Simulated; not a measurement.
Consider the formal exchange of groups at a C–S bond: `C[S][Zn][NH2]` + `C=COC=O` → `C=COC(C)=O` + `[NH2][Zn][SH]`.

Gas-phase electronic energies from the program, PBE0-D4/def2-TZVP geometries. CBS: MP2 limit from def2 TZ/QZ plus the TZ coupled-cluster correction, frozen cores. DFT in def2-TZVPP. HSE06 is defined as in plane-wave codes. Scalar relativity is left out up to krypton. Each species was taken in one conformer, which may not be the lowest.

`C[S][Zn][NH2]`:

Cartesian coordinates in Å:
```
C 1.045 0.745 1.615
S -0.586 1.261 0.981
Zn -0.869 -0.050 -0.703
N -1.008 -1.201 -2.100
H 1.254 1.377 2.479
H 1.832 0.899 0.878
H 1.042 -0.294 1.941
H -0.992 -0.820 -3.034
H -1.719 -1.917 -2.058
```

`C=COC=O`:

Cartesian coordinates in Å:
```
C -1.065 0.731 0.526
C 0.128 0.290 0.890
O 1.046 -0.444 0.171
C 0.847 -0.848 -1.094
O -0.111 -0.651 -1.774
H -1.499 0.560 -0.445
H -1.624 1.295 1.262
H 0.541 0.476 1.873
H 1.738 -1.409 -1.409
```

`C=COC(C)=O`:

Cartesian coordinates in Å:
```
C 2.310 -0.902 -0.522
C 1.408 -0.241 0.181
O 0.107 -0.182 -0.248
C -0.781 0.514 0.510
C -2.138 0.465 -0.113
O -0.490 1.075 1.526
H 2.054 -1.410 -1.443
H 3.332 -0.941 -0.172
H 1.601 0.284 1.107
H -2.465 -0.572 -0.205
H -2.098 0.884 -1.120
H -2.840 1.026 0.499
```

`[NH2][Zn][SH]`:

```xyz
6

N    -0.909   -0.535   -1.099
Zn   -0.073    0.023    0.411
S     0.760    0.630    2.305
H    -1.163    0.163   -1.783
H    -0.524   -1.333   -1.584
H     1.909    1.053    1.750
```

```tsv
level	ΔE (kcal/mol)	difference from CCSD(T)/CBS
LDA (SPW92)	-18.2	-1.8
PBE-D4	-15.5	0.9
revPBE-D4	-14.7	1.7
r2SCAN-D4	-17.3	-0.9
PBE0-D4	-16.8	-0.4
B2PLYP	-16.3	0.1
PBE-QIDH	-17.3	-0.9
BLYP	-15.2	1.2
HSE06	-16.9	-0.5
BHLYP	-17.6	-1.2
CAM-B3LYP	-17.5	-1.1
RPA@PBE/def2-TZVPP	-16.1	0.3
MP2/def2-SVP	-17.1	-0.7
HF/def2-TZVPP	-18.6	-2.2
MP2/def2-QZVPP	-16.0	0.4
HF/CBS(def2)	-18.6	-2.2
CCSD(T)/CBS	-16.4	0
```

Largest T1 diagnostic among the species: 0.015.

From BLYP to BHLYP (50 % exact exchange), in def2-TZVPP and without D4, ΔE moves by −2.4 kcal/mol. Leaving LDA and LC-ωPBE aside and taking each functional with its dispersion term where it has one, the values, not all of them listed here, spread over 3.3 kcal/mol, from B97M-V to BLYP-D4. LDA lies −2.4 kcal/mol from PBE without D4. At CCSD(T), def2-SVP lies −1.1 kcal/mol from the extrapolated value and def2-TZVPP −0.5 kcal/mol.

CCSD(T)/CBS has its own doubt, a few kJ/mol, so smaller differences from it don't rank the levels.

Wall times of runs on species here (6 to 12 atoms): revPBE-D4/def2-TZVPP single point (4 runs), 1 to 2.5 s each; LC-wPBE/def2-TZVPP single point (4 runs), 1.2 to 3 s each; PBE0-D4/def2-TZVPP single point (4 runs), 1.4 to 4.1 s each; B97M-V/def2-TZVPP single point (4 runs), 4.3 to 11 s each; PBE0-D4/def2-TZVP relaxation (4 runs), 11 to 68 s each; CCSD(T)/def2-TZVPP single point (2 runs), 2 to 5.3 min each. They ran on 2 to 4 threads of Arm Neoverse V1 or Arm Neoverse V2. The hosts were shared, so the times are rough. The program was a development build.
